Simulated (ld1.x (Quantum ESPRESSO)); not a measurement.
lanthanum (La): PAW pseudisation with PW91, fully relativistic reference atom.

* Element: La (Z = 57)
* Generator: ld1.x (Quantum ESPRESSO) 7.5
* Type: PAW
* Functional: PW91
* Relativity: fully relativistic
* Frozen core: [Kr] 4d10
* Valence charge: 11
* Reference configuration: 4f0 5s2 5p6 5d1 6s2 6p0
* Partial waves: 5s (bound): rcut 2.00, rcutus 2.25 bohr; 6s (bound): rcut 2.00, rcutus 2.25 bohr; 5p (bound): rcut 2.35, rcutus 3.05 bohr; 6p (bound, empty): rcut 2.35, rcutus 3.05 bohr; 5d (bound): rcut 3.75, rcutus 4.00 bohr; 5d channel at 2.7 Ry: rcut 3.75, rcutus 4.00 bohr; 4f (bound, empty): rcut 1.55, rcutus 1.65 bohr; 4f channel at 1.9 Ry: rcut 1.55, rcutus 1.65 bohr
* Local potential: all-electron potential smoothed inside 1.65 bohr (lloc = -1)
* Core correction: a·sin(br)/r model core, default radius (ld1.x builds one for every PAW set, though the input has nlcc=.false.)
* Augmentation charge: BG, radius 1.50 bohr

Open shells are filled in proportion to 2j + 1 (rel_dist='average').

Question: Does the generator finish with these settings?

Answer: No. ld1.x (Quantum ESPRESSO) 7.5 stopped with "new_paw_hamiltonian: negative rho": the spherical valence density built from the smooth waves and the augmentation charge turned negative at some radius.

Timing: the run behind this lasted 0.38 s of wall time on one thread (processor not recorded).
